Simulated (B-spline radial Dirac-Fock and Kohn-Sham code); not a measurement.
## K-line shifts caused by a second vacancy in Lr⁵⁸⁺

System: Lr⁵⁸⁺, 1s2 2s2 2p6 3s2 3p6 3d10 4s2 4p6 4d9.

Input file task.json (cfg lists n, l and occupation; rrms is the nuclear radius in fm):

```json
{"items": [{
  "Z": 103,
  "q": 58,
  "cfg": [[1, 0, 2], [2, 0, 2], [2, 1, 6], [3, 0, 2], [3, 1, 6], [3, 2, 10], [4, 0, 2], [4, 1, 6], [4, 2, 9]],
  "A": 266,
  "rrms": 5.9465,
  "do": ["binding", "quiet", "double"]
}]}
```

Launch: `python xray_run.py task.json out`

These are calculated numbers from a radial finite-basis atomic code; the model is Dirac-Fock energy differences between relaxed states, corrected for Breit and QED terms. Each two-hole energy is an average over J within one jj subconfiguration, not an observable level; in light atoms, where LS coupling holds, the j-resolved values are not observed lines, and for a K spectator the Kα1 hypersatellite is nearly forbidden. No correlation.

Lines without a spectator: Kα2 (K-L2) 123859.9 eV, Kα1 (K-L3) 130606.4 eV, Kβ3 (K-M2) 145544.1 eV, Kβ1 (K-M3) 147190.8 eV. Shifts in eV with one spectator hole (a dash: not computed, or left out as unreliable):

| spectator hole | Kα2 | Kα1 | Kβ3 | Kβ1 |
| --- | --- | --- | --- | --- |
| K (1s) | +1740.0 | +2030.9 | +2308.4 | +2381.0 |
| L2 (2p1/2) | +265.6 | +409.3 | – | +663.6 |
| L3 (2p3/2) | +118.3 | +160.0 | +352.9 | – |
| M2 (3p1/2) | – | +75.5 | +121.2 | +147.6 |
| M3 (3p3/2) | +22.61 | – | +75.0 | +83.1 |
| M4 (3d3/2) | +5.91 | +5.49 | – | – |
